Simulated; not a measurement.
Values are calculated unless marked as measured or tabulated.
Q: Neutral copernicium, [Rn] 5f14 6d10 7s2. Level of theory: non-relativistic Kohn-Sham, exchange-only PBE, spin-polarised, spherical densities, point nucleus (a radial shooting solver on a logarithmic mesh with Libxc functionals). Every spin shell is full or empty, so the densities are truly spherical. Functionals are evaluated on that one density, not self-consistently. Rank these exchange functionals by their error against the exact value of the orbitals, and give that value: LDA, PBE, RPBE, PW91, PW86, OPTX, WC, EV93, revTPSS, TASK.

A: Exact: -595.188 hartree. From best to worst, with 100 (|E| - |E exact|)/|E exact| (equal figures are ties): PW91 +0.01, RPBE -0.26, PBE -0.35, PW86 -0.52, WC -0.56, EV93 -0.61, revTPSS -0.90, TASK -1.62, OPTX +2.25, LDA -3.28.

The calculation behind this took 0.53 s of wall time on one thread (processor not recorded).
